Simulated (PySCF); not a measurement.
An unknown shows these calculated signals:

$^{1}$H NMR (600 MHz, computed): δ 4.97 (s, 3H), 4.24 (s, 2H), 1.61 (m, 1H), 1.23 (m, 2H), 0.54 (m, 2H).

$^{13}$C{$^{1}$H} NMR (computed): δ 69.8 (CH2), 34.1 (CH2), 14.5 (C), 4.6 (CH).

No relativistic terms, rapidly exchanging positions averaged, a single conformation, gas phase. Structure optimised with GFN2-xTB; PBE0/pcSseg-1 with gauge-including orbitals; PySCF 2.14.0 with density-fitted response routines.

δ = σ(ref) − σ, references computed at the same level: TMS for $^{1}$H (31.72 ppm), $^{13}$C (186.93 ppm).

Which of these does the molecule contain: a vinyl group CH=CH2, a Si–H bond, a benzene ring, a three-membered ring, a methoxy group?

Results:


- A vinyl group CH=CH2: no.
- A Si–H bond: yes (δH 4.97 (s)).
- A benzene ring: no.
- A three-membered ring: yes.
- A methoxy group: no.

The data belong to SMILES [SiH3]OC[C@]12C[C@H]1C2, C5H10OSi; they needn't prove each group on their own.

Carbon signals by region: 1 at 50–100 ppm, 3 below 50 ppm.

Shifts are as computed. Against solution values, carbons near 30 ppm lie about +3 ppm off and those near 130 ppm about +5 ppm. Of 1211 compounds with measured shifts, 218 miss one by over three times the rms of a fit or turn the order of signals round; such compounds aren't used in these exercises. Multiplicities follow the n + 1 count of equivalent neighbours, as no J values were calculated; m marks all less simple cases, F and P coupling included.

The PBE0/pcSseg-1 NMR shielding run behind this (17 atoms in its input) took 24 s on one thread (processor not recorded).
